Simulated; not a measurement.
All-electron atom: No93+ in [He] 2s2 2p5 (the NIST ground configuration).

Calculated with a radial shooting solver on a logarithmic mesh with Libxc functionals: non-relativistic Kohn-Sham, LDA (Slater exchange, Perdew-Wang correlation), spin-unpolarised, spherical densities, point nucleus; relativity is left out, which matters for an element this heavy.

Energy parts (eV):
part                       energy
total                  -510994.21
kinetic                 510964.29
electron-nucleus      -1041478.65
Hartree                  23447.70
exchange-correlation     -3927.56

Orbitals (lengths in bohr, moments of r in powers of bohr):
| orbital | occ. | eigenvalue (eV) | <r^2> |
|---|---|---|---|
| 1s | 2 | -134806.7 | 0.0002927 |
| 2s | 2 | -31638.64 | 0.004298 |
| 2p | 5 | -31191.02 | 0.003129 |

The highest occupied level is 2p at -31191 eV. For comparison, the ionisation energy in NIST's Atomic Spectra Database is 32200 eV (theoretical). In exact Kohn-Sham theory the highest level is minus the ionisation energy, but local and semilocal functionals leave it too shallow, through self-interaction and a potential that decays too fast; potentials with the right tail come closer. Virial ratio -V/T = 2.00006.

Beside tabulated values, note that spin-unpolarised runs miss the spin-polarisation part of the exchange energy of open shells.

Timing: the calculation behind this took 0.02 s of wall time on one thread (processor not recorded).
